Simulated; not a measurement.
Values are calculated unless marked as measured or tabulated.
Neutral mendelevium, configuration [Rn] 5f13 7s2.

Level of theory: Dirac Kohn-Sham, PBEsol, spin-unpolarised, spherical densities, finite nucleus; open shells fill j = l - 1/2 first; Fermi nuclear charge, rms radius 5.89 fm (estimated from 0.836 A^(1/3) + 0.57 fm) (a radial shooting solver on a logarithmic mesh with Libxc functionals).

Energy parts (eV):
| part | energy |
|---|---|
| total | -974245.38 |
| kinetic | 1262768.00 |
| electron-nucleus | -2580458.83 |
| Hartree | 358782.30 |
| exchange-correlation | -15336.84 |

Orbitals (lengths in bohr, moments of r in powers of bohr; r(90%) holds 90 % of the orbital's charge):
orbital,occ.,eigenvalue (eV),r(90%),<1/r>
1s1/2,2,-145718.9,0.0221,146.3
2s1/2,2,-28231.54,0.0777,37.88
2p1/2,2,-27361.05,0.0666,37.98
2p3/2,4,-21205.93,0.0819,25.41
3s1/2,2,-7329.065,0.189,13.61
3p1/2,2,-6919.646,0.181,13.55
3p3/2,4,-5467.268,0.209,10.20
3d3/2,4,-4821.862,0.186,10.11
3d5/2,6,-4544.906,0.194,9.508
4s1/2,2,-1961.454,0.394,5.838
4p1/2,2,-1769.407,0.394,5.737
4p3/2,4,-1373.290,0.448,4.592
4d3/2,4,-1069.968,0.449,4.421
4d5/2,6,-1000.043,0.464,4.208
4f5/2,6,-600.1702,0.456,3.973
4f7/2,8,-580.6274,0.463,3.894
5s1/2,2,-450.9607,0.785,2.658
5p1/2,2,-370.8349,0.813,2.548
5p3/2,4,-267.1508,0.930,2.106
5d3/2,4,-149.8697,1.04,1.886
5d5/2,6,-134.6010,1.08,1.799
6s1/2,2,-61.3691,1.76,1.097
6p1/2,2,-37.5191,1.99,0.9708
6p3/2,4,-21.9869,2.46,0.7710
5f5/2,6,-6.4505,1.73,1.265
5f7/2,7,-4.3125,1.83,1.217
7s1/2,2,-4.1237,5.64,0.3302

The highest occupied level is 7s1/2 at -4.124 eV. Summed over all electrons, <r^2> = 86.15 bohr^2, which gives a Langevin (diamagnetic) susceptibility term of -68.2 x 10^-6 cm^3/mol. The electron density at the nucleus is 1.326e+07 e/bohr^3.

Time and hardware: the run behind this took 0.33 s (wall time) on one thread (processor not recorded).
